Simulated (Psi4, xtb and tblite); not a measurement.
Torsional profile of SMILES c1cccc(c1N)CC, singlet. Scanned: dihedral C1–C2–C3–C4; all other coordinates were relaxed at GFN2-xTB. Points at φ and −φ are mirror images. Heavy atoms are numbered in the order of the SMILES CCc1ccccc1N, hydrogens after them in the order of the atoms that carry them; the mirror image has the same energies with the sign of each dihedral reversed.

- GFN2-xTB (xtb and tblite)
- B3LYP/def2-SVP // GFN2-xTB (Psi4)
- PBE-D3(BJ)/def2-SVP // GFN2-xTB (Psi4)

Energies relative to the lowest point of each profile, in kJ/mol:

```json
[
 {"φ / °": "-165", "GFN2-xTB": "23.2", "B3LYP/def2-SVP": "24.9"},
 {"φ / °": "-135", "GFN2-xTB": "11.3", "B3LYP/def2-SVP": "12.1"},
 {"φ / °": "-75", "GFN2-xTB": "3.5", "B3LYP/def2-SVP": "4.7"},
 {"φ / °": "-45", "GFN2-xTB": "9.1", "B3LYP/def2-SVP": "8.1"},
 {"φ / °": "-15", "GFN2-xTB": "6.1", "B3LYP/def2-SVP": "2.2"},
 {"φ / °": "0", "GFN2-xTB": "5.6", "B3LYP/def2-SVP": "1.2"},
 {"φ / °": "15", "GFN2-xTB": "6.1", "B3LYP/def2-SVP": "2.2"},
 {"φ / °": "30", "GFN2-xTB": "7.9", "B3LYP/def2-SVP": "5.3"},
 {"φ / °": "60", "GFN2-xTB": "7.1", "B3LYP/def2-SVP": "8.1"},
 {"φ / °": "120", "GFN2-xTB": "3.1", "B3LYP/def2-SVP": "3.4"},
 {"φ / °": "135", "GFN2-xTB": "11.3", "B3LYP/def2-SVP": "12.1"},
 {"φ / °": "150", "GFN2-xTB": "19.3", "B3LYP/def2-SVP": "21.6"}
]
```

Task: What does PBE-D3(BJ)/def2-SVP give at the same points?

Result: -165: 24.5; -135: 11.7; -75: 5.4; -45: 9.0; -15: 2.6; 0: 1.4; 15: 2.6; 30: 5.9; 60: 9.1; 120: 3.2; 135: 11.7; 150: 21.2 (kJ/mol).
